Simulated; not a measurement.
The structure below was handed to an optimiser as a first guess. H6Si6 (intended: SMILES [SiH]1=[SiH][SiH]=[SiH][SiH]=[SiH]1), force-field geometry of the drawing.

```xyz
12

Si     2.0707    -0.4212     0.0189
Si     0.6703    -2.0032     0.0581
Si    -1.4004    -1.5821     0.0392
Si    -2.0707     0.4212    -0.0189
Si    -0.6703     2.0032    -0.0581
Si     1.4004     1.5821    -0.0392
H      3.5114    -0.7142     0.0321
H      1.1366    -3.3969     0.0985
H     -2.3747    -2.6827     0.0664
H     -3.5114     0.7142    -0.0321
H     -1.1367     3.3969    -0.0985
H      2.3747     2.6827    -0.0664
```
Charge 0, spin multiplicity 1.

### Question
Describe the outcome of relaxing it with PBE0-D3(BJ)/def2-TZVP, restricted as run.

### Answer
After 4 energy evaluations the energy has fallen by 0.426 eV and the intended bonds are there. The end point (D6h): first-order saddle, 81i cm⁻¹. The lowest imaginary mode moves all six Si atoms equally, alternately above and below the ring plane. The symmetry of the start probably held the run here.
Pushed off the saddle, the structure relaxes by a further 0.026 eV and now the bonds are those of the previous point (now against before: another conformation, Si–Si–Si–Si torsions 29° against 0°). The end point (D3d): minimum.

Final geometry:
Bond lengths (Å): Si1–Si2 2.213, Si1–Si6 2.213, Si1–H7 1.486, Si2–Si3 2.213, Si2–H8 1.486, Si3–Si4 2.213, Si3–H9 1.486, Si4–Si5 2.213, Si4–H10 1.486, Si5–Si6 2.213, Si5–H11 1.486, Si6–H12 1.486; angles (°): Si2–Si1–Si6 117.9, Si2–Si1–H7 118.1, Si6–Si1–H7 118.1, Si1–Si2–Si3 117.9, Si1–Si2–H8 118.1, Si3–Si2–H8 118.1, Si2–Si3–Si4 117.9, Si2–Si3–H9 118.1, Si4–Si3–H9 118.1, Si3–Si4–Si5 117.9, Si3–Si4–H10 118.1, Si5–Si4–H10 118.1, Si4–Si5–Si6 117.9, Si4–Si5–H11 118.1, Si6–Si5–H11 118.1, Si1–Si6–Si5 117.9, Si1–Si6–H12 118.1, Si5–Si6–H12 118.1.

Bonds are judged by distance (1.2 times the sum of covalent radii, 1.32 for bridging hydrogen, 1.5 where pieces are held stiffly; atoms across a flat four-ring of two O, N, S or halogen bridges, and doubly bridged s-block atoms, are not joined).
